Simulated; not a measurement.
PBE against PBE0 for NiO. Each level is taken at its own relaxed geometries (where no basis is named, def2-TZVP; DFT functionals carry a dispersion term only where D3 is named; B3LYP without a tag has the VWN-RPA local term).

The structure compared is the lowest at PBE0 among those that both levels reach and that pass the checks made (modes over 15 cm⁻¹, clear bonding, no singlet with degenerate open orbitals and, where defined, T1 under 0.022 for singlets or 0.03 for open shells and <S²> within 0.1 of the pure value). Its geometry at PBE:

```xyz
2

Ni     0.0205    -0.0045    -0.8151
O     -0.0205     0.0045     0.8151
```
Charge 0, spin multiplicity 3.

| quantity | BLYP/6-31G* | B3LYP/6-31G* | PBE | r2SCAN | B3LYP (VWN5) | PBE0 |
|---|---|---|---|---|---|---|
| mean O–Ni bond of the triplet (Å) | 1.594 | 1.584 | 1.631 | 1.615 | 1.626 | [?] |
| highest mode of the triplet (cm⁻¹) | 940 | 961 | 839 | 878 | 862 | [?] |

Estimate the withheld PBE0 values from the levels shown.


- mean O–Ni bond of the triplet (Å), PBE0: 1.613
- highest mode of the triplet (cm⁻¹), PBE0: 890

PBE − PBE0: mean O–Ni bond of the triplet (Å) +0.017; highest mode of the triplet (cm⁻¹) -50.

Open shells are unrestricted. Multiplicity 1 is left out (<S²> = 1.014 at PBE0). Multiplicity 5 is left out (unconverged or unlike at the two levels, or too high above the lowest end found). The multiplicity alone is fixed; the levels may sit in different spatial states. 

PBE0 is itself an approximate functional, so these are differences between two approximations. Differences are taken before rounding.
Like structures have the same bonds, angles within 12° and torsions within 30°; open shells and d-metal species must also agree within 0.045 Å and 12 % in the top mode, and such a diatomic may not be both longer by over 0.015 Å and stiffer by over 3 % at one level, to screen out the grossest mismatches of electronic state.
Bonds are judged by distance (1.2 times the sum of covalent radii, 1.32 for bridging hydrogen, 1.5 where pieces are held stiffly; atoms across a flat four-ring of two O, N, S or halogen bridges, and doubly bridged s-block atoms, are not joined).
